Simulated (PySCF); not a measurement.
## EPR parameters of C5H6FN2S

C5H6FN2S (doublet state).
Cartesian coordinates in Å at the GFN2-xTB level; atoms count from 1:
```
atom  x, y, z in Å
C1    -2.5263    0.5902   -0.3576
C2    -2.0080   -0.6187    0.3085
C3    -0.6130   -0.6727   -0.2366
N4    -0.3082   -1.3921   -1.2875
S5     1.2483   -1.1508   -1.7094
C6     1.4507   -0.0340   -0.3853
C7     2.7234    0.6646   -0.0763
F8     3.7176    0.2786   -0.9314
N9     0.3598    0.1084    0.2924
H10   -2.8812    0.5279   -1.3685
H11   -2.3090    1.5577    0.0524
H12   -1.9701   -0.5124    1.3918
H13   -2.5433   -1.5204    0.0157
H14    2.6019    1.7501   -0.1795
H15    3.0528    0.4316    0.9438
```

The hyperfine couplings belong to this conformer and change with its torsions.

The species is `[CH2]Cc1nsc(CF)n1` [radical].

Method: PySCF 2.14.0, UKS B3LYP, pcH-1 on C F H N S, non-relativistic, mean-field spin-orbit, GIAO. The structure is a single GFN2-xTB conformer in the gas phase; no vibrational or solvent corrections. A GFN2-xTB geometry isn't a minimum of the functional, and hyperfine couplings can be far from their values at a DFT geometry. The SCF solution wasn't tested for stability.

- g1, g2, g3: 2.00247, 2.00249, 2.00379
- g_iso: 2.00292
- Form of g: close to axial: the two nearest values differ by 2 % of g3 − g1
- ⟨S²⟩: 0.7545 (exact 0.7500)
- HOMO–LUMO gap, α and β orbitals: 4.37, 5.47 eV
- Total energy: -801.62318 Eh

Hyperfine couplings atom by atom, in MHz; T1 to T3 are the principal values of the dipolar part:

| atom | isotope | a_iso | of which spin–orbit | T1 | T2 | T3 | Mulliken spin population |
| --- | --- | --- | --- | --- | --- | --- | --- |
| C1 | 13C | 97.6 | -0.1 | -80.4 | -79.6 | 160.0 | 1.05 |
| C2 | 13C | -26.1 | 0.0 | -2.8 | 1.0 | 1.9 | -0.07 |
| C3 | 13C | 90.3 | 0.0 | -8.9 | -3.4 | 12.3 | 0.01 |
| N4 | 14N | 3.4 | 0.0 | -2.9 | -2.5 | 5.5 | 0.05 |
| S5 | 33S | 1.3 | 0.0 | -2.7 | -2.4 | 5.1 | 0.02 |
| C6 | 13C | -1.1 | 0.0 | -3.2 | 1.1 | 2.1 | -0.02 |
| C7 | 13C | 0.6 | 0.0 | -0.2 | -0.1 | 0.3 | 0.00 |
| F8 | 19F | 1.0 | 0.0 | -0.8 | -0.6 | 1.3 | 0.00 |
| N9 | 14N | 0.1 | 0.0 | -0.9 | -0.5 | 1.3 | 0.01 |
| H10 | 1H | -60.0 | 0.0 | -38.4 | -0.6 | 39.0 | -0.04 |
| H11 | 1H | -60.8 | 0.0 | -38.5 | -0.6 | 39.1 | -0.04 |
| H12 | 1H | 29.4 | 0.0 | -4.9 | -4.3 | 9.3 | 0.01 |
| H13 | 1H | 31.8 | 0.0 | -5.1 | -4.0 | 9.1 | 0.01 |
| H14 | 1H | -1.9 | 0.0 | -0.6 | -0.5 | 1.0 | 0.00 |
| H15 | 1H | -1.9 | 0.0 | -0.4 | -0.4 | 0.8 | 0.00 |

Largest spin populations (Mulliken): C1 (+1.05) and C2 (-0.07). No atom but C1 exceeds +0.15. The positive populations add up to 1.18 and the negative ones to -0.18, together 2S = 1. The angles at C1 add up to 358.0°, so it is nearly planar; its axial dipolar tensor and the negative couplings of its protons fit spin in a p orbital normal to that plane.

Under fast tumbling the dipolar parts average out, and these isotropic splittings remain: 2 × 1H (H10/H11, I = 1/2, 3 lines) with 2.15 mT, 2 × 1H (H12/H13, I = 1/2, 3 lines) with 1.09 mT, 1 × 14N (N4, I = 1, 3 lines) with 0.12 mT, 2 × 1H (H14/H15, I = 1/2, 3 lines) with 0.07 mT and 1 × 19F (F8, I = 1/2, 2 lines) with 0.03 mT.

Class means assume fast exchange of nuclei equivalent by connectivity; if that motion is slow, each nucleus keeps its own coupling.

The 13C coupling of C1 (97.6 MHz) shows only in satellite lines or after enrichment, since that isotope makes up about 1.07 % of natural carbon.

Time: 1.9 min of wall time (with the writing of density and orbital grids); peak memory 1.1 GiB. Hardware: one thread of an Arm Neoverse V2, no GPU, on a shared host.
